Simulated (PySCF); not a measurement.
PySCF input (CCSD(T)/cc-pVDZ):

```python
from pyscf import gto, scf, mp, cc as ccmod

mol = gto.M(
    atom='''
    O     1.44913498    0.03865306   -0.14248464
    S     0.00196946    0.00005253   -0.00019365
    F    -0.70021681    1.55096580   -0.06442035
    F    -0.59140444   -1.58541747    0.19141763
    ''',
    basis='cc-pvdz',
    charge=0,
    spin=2,
    verbose=4,
)

mf = scf.UHF(mol)
mf.conv_tol = 1e-10
mf.max_cycle = 100
mf.kernel()
mo, _, stable, _ = mf.stability(return_status=True)
if not stable:
    mf.kernel(mf.make_rdm1(mo, mf.mo_occ))
mp2 = mp.MP2(mf, frozen=8).run()
cc = ccmod.CCSD(mf, frozen=8)
cc.max_cycle = 100
cc.kernel()
et = cc.ccsd_t()
print(f'E(CCSD(T)) = {cc.e_tot + et:.9f}')
```

Output:

```
PySCF version 2.14.0

[INPUT] verbose = 4
[INPUT] num. atoms = 4
[INPUT] num. electrons = 42
[INPUT] charge = 0
[INPUT] spin (= nelec alpha-beta = 2S) = 2
[INPUT] symmetry False subgroup None
[INPUT] Mole.unit = angstrom
[INPUT] Symbol           X                Y                Z      unit          X                Y                Z       unit  Magmom
[INPUT]  1 O      1.449134980000   0.038653060000  -0.142484640000 AA    2.738468229727   0.073043697276  -0.269256946557 Bohr   0.0
[INPUT]  2 S      0.001969460000   0.000052530000  -0.000193650000 AA    0.003721740013   0.000099267313  -0.000365945464 Bohr   0.0
[INPUT]  3 F     -0.700216810000   1.550965800000  -0.064420350000 AA   -1.323217998717   2.930900590567  -0.121736818349 Bohr   0.0
[INPUT]  4 F     -0.591404440000  -1.585417470000   0.191417630000 AA   -1.117592420452  -2.996004811401   0.361726896113 Bohr   0.0

nuclear repulsion = 178.614756995468
number of shells = 20
number of NR pGTOs = 119
number of NR cGTOs = 60
basis = cc-pvdz
ecp = {}

******** <class 'pyscf.scf.uhf.UHF'> ********
method = UHF
initial guess = minao
damping factor = 0
level_shift factor = 0
DIIS = <class 'pyscf.scf.diis.CDIIS'>
diis_start_cycle = 1
diis_space = 8
diis_damp = 0
SCF conv_tol = 1e-10
SCF conv_tol_grad = None
SCF max_cycles = 100
direct_scf = True
direct_scf_tol = 1e-13
number electrons alpha = 22  beta = 20
Set gradient conv threshold to 1e-05
init E= -671.530600259504
  alpha nocc = 22  HOMO = -0.158882903650885  LUMO = 0.108849088109189
  beta  nocc = 20  HOMO = -0.508513413435784  LUMO = -0.290029979197395

WARN: HOMO -0.158882903650885 >= LUMO -0.290029979197395

cycle= 1 E= -670.918488174224  delta_E= 0.612  |g|= 0.605  |ddm|=  1.7
  alpha nocc = 22  HOMO = -0.46954418917015  LUMO = 0.18083444942206
  beta  nocc = 20  HOMO = -0.525303312928238  LUMO = -0.104521834667138
  HOMO = -0.46954418917  LUMO = -0.104521834667  gap/eV = 9.93276
cycle= 2 E= -671.020452181284  delta_E= -0.102  |g|= 0.421  |ddm|= 0.726
  alpha nocc = 22  HOMO = -0.462424623762356  LUMO = 0.226452906887661
  beta  nocc = 20  HOMO = -0.564090902641567  LUMO = -0.0539852267829595
  HOMO = -0.462424623762  LUMO = -0.053985226783  gap/eV = 11.11420
cycle= 3 E= -671.08744705536  delta_E= -0.067  |g|= 0.0711  |ddm|= 0.263
  alpha nocc = 22  HOMO = -0.451654991155161  LUMO = 0.243735158303298
  beta  nocc = 20  HOMO = -0.534211963897719  LUMO = -0.0221244635343067
  HOMO = -0.451654991155  LUMO = -0.0221244635343  gap/eV = 11.68812
cycle= 4 E= -671.091805384373  delta_E= -0.00436  |g|= 0.0364  |ddm|= 0.0782
  alpha nocc = 22  HOMO = -0.458689992602205  LUMO = 0.240837267852513
  beta  nocc = 20  HOMO = -0.537816501478144  LUMO = -0.0103402070026126
  HOMO = -0.458689992602  LUMO = -0.0103402070026  gap/eV = 12.20022
cycle= 5 E= -671.093479204304  delta_E= -0.00167  |g|= 0.0209  |ddm|= 0.0512
  alpha nocc = 22  HOMO = -0.458740488652413  LUMO = 0.239424972174506
  beta  nocc = 20  HOMO = -0.534284939884945  LUMO = -0.00925029770376451
  HOMO = -0.458740488652  LUMO = -0.00925029770376  gap/eV = 12.23125
cycle= 6 E= -671.094130515502  delta_E= -0.000651  |g|= 0.0123  |ddm|= 0.03
  alpha nocc = 22  HOMO = -0.455075198037429  LUMO = 0.239465955867605
  beta  nocc = 20  HOMO = -0.52915643069849  LUMO = -0.00434811801330959
  HOMO = -0.455075198037  LUMO = -0.00434811801331  gap/eV = 12.26491
cycle= 7 E= -671.094621420372  delta_E= -0.000491  |g|= 0.0051  |ddm|= 0.0423
  alpha nocc = 22  HOMO = -0.453698647737641  LUMO = 0.239347774866386
  beta  nocc = 20  HOMO = -0.526612777932047  LUMO = -0.00314722241139354
  HOMO = -0.453698647738  LUMO = -0.00314722241139  gap/eV = 12.26013
cycle= 8 E= -671.094719970652  delta_E= -9.86e-05  |g|= 0.00223  |ddm|= 0.022
  alpha nocc = 22  HOMO = -0.453621219391627  LUMO = 0.239109525214505
  beta  nocc = 20  HOMO = -0.525495268843208  LUMO = -0.00342848031660115
  HOMO = -0.453621219392  LUMO = -0.0034284803166  gap/eV = 12.25037
cycle= 9 E= -671.094737733565  delta_E= -1.78e-05  |g|= 0.00133  |ddm|= 0.00705
  alpha nocc = 22  HOMO = -0.453801935150087  LUMO = 0.238996817298514
  beta  nocc = 20  HOMO = -0.524680452650212  LUMO = -0.00342667104724903
  HOMO = -0.45380193515  LUMO = -0.00342667104725  gap/eV = 12.25534
cycle= 10 E= -671.094746490946  delta_E= -8.76e-06  |g|= 0.000564  |ddm|= 0.00665
  alpha nocc = 22  HOMO = -0.453777198278009  LUMO = 0.239020748182579
  beta  nocc = 20  HOMO = -0.524318403758632  LUMO = -0.00342503129608751
  HOMO = -0.453777198278  LUMO = -0.00342503129609  gap/eV = 12.25471
cycle= 11 E= -671.09474781201  delta_E= -1.32e-06  |g|= 0.000223  |ddm|= 0.00264
  alpha nocc = 22  HOMO = -0.453810595971975  LUMO = 0.239000804417774
  beta  nocc = 20  HOMO = -0.524303812697676  LUMO = -0.00344747555021563
  HOMO = -0.453810595972  LUMO = -0.00344747555022  gap/eV = 12.25500
cycle= 12 E= -671.094747974104  delta_E= -1.62e-07  |g|= 0.000115  |ddm|= 0.000754
  alpha nocc = 22  HOMO = -0.453791068824929  LUMO = 0.239006991241959
  beta  nocc = 20  HOMO = -0.524258635796958  LUMO = -0.00344479732302894
  HOMO = -0.453791068825  LUMO = -0.00344479732303  gap/eV = 12.25455
cycle= 13 E= -671.094748008461  delta_E= -3.44e-08  |g|= 6.3e-05  |ddm|= 0.00041
  alpha nocc = 22  HOMO = -0.453797125204967  LUMO = 0.239007062311777
  beta  nocc = 20  HOMO = -0.524253497399333  LUMO = -0.00344889948136462
  HOMO = -0.453797125205  LUMO = -0.00344889948136  gap/eV = 12.25460
cycle= 14 E= -671.094748017951  delta_E= -9.49e-09  |g|= 2.92e-05  |ddm|= 0.000189
  alpha nocc = 22  HOMO = -0.453802074662614  LUMO = 0.239003131879215
  beta  nocc = 20  HOMO = -0.524247675385869  LUMO = -0.00345258763199396
  HOMO = -0.453802074663  LUMO = -0.00345258763199  gap/eV = 12.25463
cycle= 15 E= -671.09474802005  delta_E= -2.1e-09  |g|= 1.4e-05  |ddm|= 0.000101
  alpha nocc = 22  HOMO = -0.453800856477068  LUMO = 0.239004606146457
  beta  nocc = 20  HOMO = -0.524246419577142  LUMO = -0.00345323624708183
  HOMO = -0.453800856477  LUMO = -0.00345323624708  gap/eV = 12.25458
cycle= 16 E= -671.09474802041  delta_E= -3.6e-10  |g|= 8.69e-06  |ddm|= 3.79e-05
  alpha nocc = 22  HOMO = -0.45380086437094  LUMO = 0.239004699540747
  beta  nocc = 20  HOMO = -0.524244215806912  LUMO = -0.00345237773068163
  HOMO = -0.453800864371  LUMO = -0.00345237773068  gap/eV = 12.25461
cycle= 17 E= -671.094748020577  delta_E= -1.67e-10  |g|= 3.47e-06  |ddm|= 2.5e-05
  alpha nocc = 22  HOMO = -0.45380098702948  LUMO = 0.239004326812617
  beta  nocc = 20  HOMO = -0.52424443516193  LUMO = -0.00345276431823827
  HOMO = -0.453800987029  LUMO = -0.00345276431824  gap/eV = 12.25460
cycle= 18 E= -671.094748020603  delta_E= -2.64e-11  |g|= 1.51e-06  |ddm|= 9.76e-06
  alpha nocc = 22  HOMO = -0.453800838379684  LUMO = 0.239004415195581
  beta  nocc = 20  HOMO = -0.524244288177723  LUMO = -0.0034524393952724
  HOMO = -0.45380083838  LUMO = -0.00345243939527  gap/eV = 12.25460
Extra cycle  E= -671.094748020608  delta_E= -4.55e-12  |g|= 9.84e-07  |ddm|= 1.9e-06
converged SCF energy = -671.094748020608  <S^2> = 2.0677153  2S+1 = 3.0448089
uhf_internal: lowest eigs of H = [0.22239117 0.26530471 0.27299267]
<class 'pyscf.scf.uhf.UHF'> wavefunction is stable in the internal stability analysis

******** <class 'pyscf.mp.ump2.UMP2'> ********
nocc = (np.int64(14), np.int64(12)), nmo = (52, 52)
frozen orbitals 8
E(UMP2) = -671.775866172887  E_corr = -0.681118152279016
E(SCS-UMP2) = -671.745042720922  E_corr = -0.650294700314474
E_corr(same-spin) = -0.192746633561937
E_corr(oppo-spin) = -0.488371518717079

******** <class 'pyscf.cc.uccsd.UCCSD'> ********
CC2 = 0
CCSD nocc = (np.int64(14), np.int64(12)), nmo = (52, 52)
frozen orbitals 8
max_cycle = 100
direct = 0
conv_tol = 1e-07
conv_tol_normt = 1e-06
diis_space = 6
diis_start_cycle = 0
diis_start_energy_diff = 1e+09
Init t2, MP2 energy = -0.681118151969544
Init E_corr(UCCSD) = -0.681118151970693
cycle = 1  E_corr(UCCSD) = -0.668891610757469  dE = 0.0122265412  norm(t1,t2) = 0.124544
cycle = 2  E_corr(UCCSD) = -0.691848696179983  dE = -0.0229570854  norm(t1,t2) = 0.0413522
cycle = 3  E_corr(UCCSD) = -0.691351631573655  dE = 0.000497064606  norm(t1,t2) = 0.0283864
cycle = 4  E_corr(UCCSD) = -0.695842373094602  dE = -0.00449074152  norm(t1,t2) = 0.0136083
cycle = 5  E_corr(UCCSD) = -0.696015857279376  dE = -0.000173484185  norm(t1,t2) = 0.00461509
cycle = 6  E_corr(UCCSD) = -0.695718104699315  dE = 0.00029775258  norm(t1,t2) = 0.00226164
cycle = 7  E_corr(UCCSD) = -0.695725461091961  dE = -7.35639265e-06  norm(t1,t2) = 0.00115589
cycle = 8  E_corr(UCCSD) = -0.69579904990673  dE = -7.35888148e-05  norm(t1,t2) = 0.000482909
cycle = 9  E_corr(UCCSD) = -0.695794585733807  dE = 4.46417292e-06  norm(t1,t2) = 0.000247607
cycle = 10  E_corr(UCCSD) = -0.695793191180747  dE = 1.39455306e-06  norm(t1,t2) = 0.000110634
cycle = 11  E_corr(UCCSD) = -0.695790216716398  dE = 2.97446435e-06  norm(t1,t2) = 6.0698e-05
cycle = 12  E_corr(UCCSD) = -0.695789427707336  dE = 7.89009062e-07  norm(t1,t2) = 2.70266e-05
cycle = 13  E_corr(UCCSD) = -0.695788940365757  dE = 4.87341579e-07  norm(t1,t2) = 1.30872e-05
cycle = 14  E_corr(UCCSD) = -0.695788688653997  dE = 2.5171176e-07  norm(t1,t2) = 5.60617e-06
cycle = 15  E_corr(UCCSD) = -0.695788598966905  dE = 8.9687092e-08  norm(t1,t2) = 2.15438e-06
cycle = 16  E_corr(UCCSD) = -0.695788604708111  dE = -5.74120573e-09  norm(t1,t2) = 1.02805e-06
cycle = 17  E_corr(UCCSD) = -0.695788599986326  dE = 4.72178452e-09  norm(t1,t2) = 4.11293e-07
UCCSD converged
E(UCCSD) = -671.7905366205943  E_corr = -0.6957885999863265
UCCSD(T) correction = -0.0192414418863681
E(CCSD(T)) = -671.809778062
```
